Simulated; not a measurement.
A set of 12 reactions (ligand exchange), with CCSD(T)/CBS values in kJ/mol:

| reaction | ΔE |
| --- | --- |
| `C#C[SiH2]CCl` + `BO` → `BO[SiH2]C#C` + `CCl` | -94.0 |
| `[SiH3][AlH][GeH3]` + `O=C[SiH](O)Cl` → `O=C[SiH](Cl)O[SiH3]` + `[AlH2][GeH3]` | -93.6 |
| `[CH3][Sn]([F])([F])[Br]` + HBr → `[F][Sn]([F])([Br])[Br]` + CH₄ | -87.1 |
| `C#[C][Zr]([F])([F])[F]` + H₂S → `[F][Zr]([F])([F])[SH]` + `C#C` | -60.7 |
| `[CH3][Bi]([F])[Cl]` + CH₃OH → `C[O][Bi]([F])[Cl]` + CH₄ | -61.7 |
| `C[SiH](C)CCl` + `BN[SiH2]C` → `BN([SiH2]C)[SiH](C)C` + `CCl` | -56.7 |
| `O=[CH][GeH2][SiH3]` + H₂Se → `O=[CH][GeH2][SeH]` + SiH₄ | -42.7 |
| `OCOB[SiH3]` + `[OH][Mg][OH]` → `[OH][Mg][O][SiH3]` + `BOCO` | -147.6 |
| `[I][Al]1[CH2][CH2]1` + HBr → `[Br][Al]1[CH2][CH2]1` + HI | -2.5 |
| `OB(O)OB(O)O` + `FC(F)(F)S` → `OB(O)SC(F)(F)F` + `OB(O)O` | 55.5 |
| `N[SiH2][SiH2]Cl` + H₂Se → `N[SiH2][SiH2][SeH]` + HCl | 24.9 |
| `[OH][Ti]([F])([F])[F]` + H₂S → `[F][Ti]([F])([F])[SH]` + H₂O | 36.2 |

Isolated molecules relaxed with PBE0-D4/def2-TZVP; ΔE leaves out vibrations. CCSD(T)/CBS adds triple-zeta CCSD(T) − MP2 to the extrapolated MP2 energy (def2 sets, frozen cores). This one scheme is used for every species. Functionals use def2-TZVPP. B3LYP here is the variant with VWN-RPA as its local correlation; programs differ in this. def2 core potentials past Kr. For Bi, Br, Ge, I, Mg, Se, Sn, Ti, Zr outer-core shells are correlated without core-valence functions, which leaves a few kJ/mol of doubt a bond. Scalar relativity is left out up to krypton. Each species was taken in one conformer, which may not be the lowest.

**Question.** Give the mean, mean absolute and largest difference (level minus CCSD(T)/CBS, kJ/mol) for: PBE-D4, r2SCAN-D4, PBE0-D4, B3LYP-D4, ωB97X-V, PBE, r2SCAN, B3LYP, MP2/def2-TZVPP, SCS-MP2/def2-TZVPP, CCSD(T)/def2-TZVPP, HF/def2-QZVPP, MP2/def2-QZVPP, SCS-MP2/def2-QZVPP. (Estimate.)

**Answer.** The calculation gave: 
```json
{"level": "PBE-D4", "mean": "4.7", "mean absolute": "9.4", "largest": "28.4"}
{"level": "r2SCAN-D4", "mean": "0.2", "mean absolute": "4.1", "largest": "-8.4"}
{"level": "PBE0-D4", "mean": "3.4", "mean absolute": "6.0", "largest": "19.2"}
{"level": "B3LYP-D4", "mean": "-0.8", "mean absolute": "3.0", "largest": "-7.7"}
{"level": "ωB97X-V", "mean": "1.4", "mean absolute": "3.2", "largest": "11.4"}
{"level": "PBE", "mean": "5.9", "mean absolute": "9.0", "largest": "32.1"}
{"level": "r2SCAN", "mean": "0.5", "mean absolute": "4.3", "largest": "9.3"}
{"level": "B3LYP", "mean": "1.2", "mean absolute": "4.8", "largest": "12.0"}
{"level": "MP2/def2-TZVPP", "mean": "-2.0", "mean absolute": "3.4", "largest": "-8.3"}
{"level": "SCS-MP2/def2-TZVPP", "mean": "-2.0", "mean absolute": "5.5", "largest": "-13.3"}
{"level": "CCSD(T)/def2-TZVPP", "mean": "1.5", "mean absolute": "2.2", "largest": "7.0"}
{"level": "HF/def2-QZVPP", "mean": "-4.3", "mean absolute": "16.5", "largest": "-34.6"}
{"level": "MP2/def2-QZVPP", "mean": "-3.2", "mean absolute": "3.6", "largest": "-9.6"}
{"level": "SCS-MP2/def2-QZVPP", "mean": "-3.1", "mean absolute": "5.0", "largest": "-14.3"}
```

The largest T1 diagnostic in the set is 0.025, for `[F][Ti]([F])([F])[SH]` (customary mark 0.02).

CCSD(T)/CBS is a level of theory with its own doubt, and the functionals carry their triple-zeta basis error, so these figures describe this set and don't rank the functionals.

Wall times of runs on species here (2 to 21 atoms): PBE-D4/def2-TZVPP single point (43 runs), 0.2 to 12 s each on 2 to 4 threads, plus one NVIDIA H100 GPU for 2 of the runs; B3LYP-D4/def2-TZVPP single point (43 runs), 0.25 to 19 s each on 2 to 4 threads, plus one NVIDIA H100 GPU for 2 of the runs; wB97X-V/def2-TZVPP single point (43 runs), 0.45 to 29 s each on 2 to 4 threads, plus one NVIDIA H100 GPU for 2 of the runs; CCSD(T)/def2-QZVPP single point (15 runs), 0.95 to 87 s each on 2 to 4 threads, plus one NVIDIA H100 GPU for 2 of the runs; PBE0-D4/def2-TZVP relaxation (43 runs), 0.6 s to 3.4 min each on 2 to 4 threads, plus one NVIDIA H100 GPU for 2 of the runs; CCSD(T)/def2-TZVPP single point (43 runs), 0.25 s to 8.9 min each on 2 to 4 threads, plus one NVIDIA H100 GPU for 4 of the runs. They ran on various AMD EPYC, Arm Neoverse and Intel Xeon processors (where recorded). Some hosts and some GPUs were shared, and the program was a development build.
